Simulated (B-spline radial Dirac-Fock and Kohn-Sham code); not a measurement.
Form factor and incoherent scattering function of Cr³⁺

System: chromium as Cr³⁺, configuration [Ar] 3d1 4s2 (an excited configuration).

Model: configuration-average Dirac-Fock orbitals. Program: an atomic code on a B-spline grid. f₀ is the Fourier transform of the spherical electron density, S the Waller-Hartree incoherent function, and s = sin θ/λ. The electron scattering factor follows from the Mott-Bethe formula f_e = 0.023934 Å⁻¹·(Z − f₀)/s².

| s (Å⁻¹) | f₀ | S | f_e (Å) |
| --- | --- | --- | --- |
| 0 | 21.000 | 0.000 | – |
| 0.06 | 20.463 | 0.794 | 23.514 |
| 0.07 | 20.280 | 1.042 | 18.169 |
| 0.09 | 19.853 | 1.584 | 12.255 |
| 0.11 | 19.360 | 2.146 | 9.179 |
| 0.13 | 18.821 | 2.696 | 7.334 |
| 0.16 | 17.969 | 3.463 | 5.639 |
| 0.19 | 17.106 | 4.159 | 4.570 |
| 0.24 | 15.729 | 5.230 | 3.437 |
| 0.29 | 14.469 | 6.257 | 2.712 |
| 0.35 | 13.105 | 7.424 | 2.129 |
| 0.43 | 11.497 | 8.813 | 1.618 |
| 0.53 | 9.823 | 10.296 | 1.208 |
| 0.65 | 8.339 | 11.751 | 0.887 |
| 0.79 | 7.215 | 13.034 | 0.644 |
| 0.97 | 6.305 | 14.235 | 0.450 |
| 1.19 | 5.440 | 15.381 | 0.314 |
| 1.45 | 4.460 | 16.497 | 0.222 |
| 1.78 | 3.347 | 17.583 | 0.156 |
| 2.17 | 2.400 | 18.450 | 0.110 |
| 2.66 | 1.731 | 19.118 | 0.075 |
| 3.25 | 1.358 | 19.615 | 0.051 |
| 3.98 | 1.133 | 20.034 | 0.035 |

f₀ starts at the number of electrons, 21, and has fallen to half at s ≈ 0.49 Å⁻¹. The sum of ⟨r²⟩ over the electrons is 21.12 bohr². For an ion f_e diverges as s goes to zero, because of the net charge.

Values without a named source are computed, but for edge energies of neutral atoms, which are taken from tables.
